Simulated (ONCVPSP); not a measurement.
LDA (Perdew-Zunger) ONCV dataset for germanium (Ge), scalar-relativistic all-electron reference.

```json
{
  "Element": "Ge (Z = 32)",
  "Generator": "ONCVPSP 4.0.1",
  "Type": "optimised norm-conserving Vanderbilt (ONCV)",
  "Functional": "LDA (Perdew-Zunger)",
  "Relativity": "scalar-relativistic",
  "Frozen core": "[Ne] 3s2",
  "Valence charge": "20",
  "Reference configuration": "3p6 3d10 4s2 4p2",
  "Partial waves": "4s: rc 1.50 bohr, ncon 3, nbas 6, qcut 5.3 1/bohr, 1 projector; 3p+4p: rc 0.95 bohr, ncon 4, nbas 8, qcut 14.6 1/bohr, 2 projectors; 3d: rc 1.30 bohr, ncon 4, nbas 9, qcut 11.3 1/bohr, 2 projectors, debl 3 Ha; f scattering state at 0.02 Ha: rc 1.15 bohr, ncon 3, nbas 6, qcut 11.1 1/bohr, 2 projectors, debl 2.5 Ha",
  "Local potential": "polynomial inside 0.60 bohr (lpopt 3, dvloc0 2 Ha)",
  "Core correction": "Teter function, parameters optimised by the program"
}
```

All-electron outer shells of the reference configuration (LDA (Perdew-Zunger), scalar-relativistic, ld1.x):

```json
{"shell": "2p", "level (eV)": "-1198.06", "outermost node (bohr)": "–", "outermost maximum (bohr)": "0.14"}
{"shell": "3s", "level (eV)": "-167.73", "outermost node (bohr)": "0.26", "outermost maximum (bohr)": "0.54"}
{"shell": "3p", "level (eV)": "-115.38", "outermost node (bohr)": "0.23", "outermost maximum (bohr)": "0.54"}
{"shell": "3d", "level (eV)": "-29.55", "outermost node (bohr)": "–", "outermost maximum (bohr)": "0.50"}
{"shell": "4s", "level (eV)": "-11.95", "outermost node (bohr)": "0.77", "outermost maximum (bohr)": "1.73"}
{"shell": "4p", "level (eV)": "-4.05", "outermost node (bohr)": "0.82", "outermost maximum (bohr)": "2.19"}
```

Task: Does this generation succeed?

Result: No. ONCVPSP 4.0.1 stopped with "ERROR pspot: first pseudo wave function has node, program will stop": the optimised pseudo-wave of the first projector has a node, so the radial equation cannot be inverted for a potential. It happened in the s channel.

Cost: the ONCVPSP run behind this lasted 0.15 s of wall time on one thread (processor not recorded).
